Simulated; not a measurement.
The numbers below are computed, except where a source is named.
Question: Species: Hs2+. Configuration: [Rn] 5f14 6d5 7s1. Code: a radial shooting solver on a logarithmic mesh with Libxc functionals. Model: scalar-relativistic Kohn-Sham, r2SCAN, spin-polarised, spherical densities, finite nucleus; open shells are filled with parallel spins first (spin-orbit coupling, left out, can overturn this in heavy ions); meta-GGA in the generalised Kohn-Sham scheme; Fermi nuclear charge, rms radius 5.97 fm (estimated from 0.836 A^(1/3) + 0.57 fm). Some entries of the table are withheld. Estimate them.

orbital,occ.,eigenvalue (eV),<1/r> (bohr^-1),<r> (bohr)
1s up,1,-174320.3,170.6,0.01051
1s down,1,-174320.3,170.6,0.01051
2s up,1,-34914.99,40.33,0.04407
2s down,1,-34914.76,40.33,0.04407
2p up,3,-26902.42,29.85,0.04358
2p down,3,-26902.22,29.85,0.04358
3s up,1,-9288.917,14.51,0.1146
3s down,1,-9288.885,14.51,0.1146
3p up,3,-7133.672,11.66,0.1231
3p down,3,-7133.634,11.66,0.1231
3d up,5,-5717.136,10.55,0.1133
3d down,5,-5717.006,10.55,0.1133
4s up,1,-2615.594,6.351,0.2448
4s down,1,-2615.439,6.350,0.2448
4p up,3,-1915.605,5.277,0.2716
4p down,3,-1915.493,5.277,0.2716
4d up,5,-1373.536,4.731,0.2806
4d down,5,-1373.382,4.731,0.2806
4f up,7,-855.5871,4.375,0.2680
4f down,7,-855.4271,4.375,0.2679
5s up,1,-663.7738,2.971,0.4891
5s down,1,-663.3112,2.971,0.4892
5p up,3,-435.3632,2.469,0.5608
5p down,3,-434.9919,2.468,0.5610
5d up,5,-241.5015,2.101,0.6372
5d down,5,-241.1825,2.101,0.6370
6s up,1,-126.1025,1.310,1.033
6s down,1,-124.7233,1.325,1.023
6p up,3,-68.7546,1.002,1.301
6p down,3,-65.5059,1.028,1.272
5f up,7,(1),1.625,0.8036
5f down,7,(2),1.636,0.7956
7s up,1,-25.5275,0.5234,2.437
6d up,5,-24.8870,0.6781,1.873
7s down,0,-19.5958,0.4929,2.579
6d down,0,-19.5092,0.6911,1.866
7p up,0,-14.2028,0.3887,3.257

Answer: 
(1) 5f up eigenvalue (eV): -63.1552
(2) 5f down eigenvalue (eV): -62.4251

Cost: the calculation behind this took 0.45 s (wall time) on one thread (processor not recorded).
